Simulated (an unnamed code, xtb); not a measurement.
Species: MoO, charge 0, multiplicity 5. SMILES: [O]=[Mo]

Atoms: Mo1, O2. Bonds: Mo1-O2.

Optimised bond lengths (Å) and angles (degrees) at several levels: GFN-FF with xtb; GFN1-xTB with xtb; GFN2-xTB with xtb; HF/def2-TZVP with the unnamed code; MP2/def2-TZVP with the unnamed code. HF and MP2 use an unrestricted reference. The HF solution is strongly spin-contaminated at its optimised length (⟨S²⟩ = 6.89, against 6 for a pure quintet); at the MP2 length the reference has ⟨S²⟩ = 6.16.

| coordinate | GFN-FF | GFN1-xTB | GFN2-xTB | HF/def2-TZVP | MP2/def2-TZVP |
|---|---|---|---|---|---|
| Mo1-O2 | 1.674 | 1.722 | 1.714 | 1.896 | 1.611 |
